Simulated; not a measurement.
At I, 85 electrons, occupied as [Hg] 6p5. Method: Dirac Kohn-Sham, PBE, spin-unpolarised, spherical densities, point nucleus; open shells fill j = l - 1/2 first; computed with a radial shooting solver on a logarithmic mesh with Libxc functionals.

Normalised radial functions P(r) = r R(r) (large component), r in bohr:

```
   r/bohr * 5p1/2 (the largest magnitude, 1.3, reaches the edge; | marks zero)
 0.001485                             *
 0.001729                             |*
 0.002013                             |*
 0.002343                             |*
  0.00275                             |*
 0.003201                             |*
 0.003727                             |*
 0.004339                             |*
 0.005051                             | *
  0.00588                             | *
   0.0069                             |  *
 0.008033                             |  *
 0.009352                             |   *
  0.01089                             |   *
  0.01267                             |    *
  0.01475                             |    *
  0.01718                             |     *
  0.02016                             |      *
  0.02347                             |      *
  0.02732                             |      *
   0.0318                             |      *
  0.03702                             |      *
   0.0431                             |    *
  0.05058                             |  *
  0.05888                             *
  0.06855                          *  |
   0.0798                       *     |
   0.0929                    *        |
   0.1082                   *         |
   0.1269                   *         |
   0.1478                      *      |
    0.172                            *|
   0.2002                             |    *
   0.2331                             |          *
   0.2714                             |              *
   0.3185                             |             *
   0.3708                             |        *
   0.4316                             *
   0.5025                  *          |
    0.585         *                   |
    0.681   *                         |
   0.7928  *                          |
   0.9303     *                       |
    1.083          *                  |
    1.261                *            |
    1.468                     *       |
    1.709                         *   |
    1.989                           * |
    2.334                            *|
    2.718                             *
    3.164                             *
    3.683                             *
    4.288                             *
    4.992                             *
    5.858                             *
    6.819                             *
    7.939                             *
    9.242                             *
```

5p1/2: eigenvalue -138.22 eV, 3 radial nodes at r = 0.0598, 0.177, 0.430 bohr, <r> = 0.835 bohr, 90 % of the charge inside 1.20 bohr.

Timing: the run behind this took 0.25 s on one thread (processor not recorded).
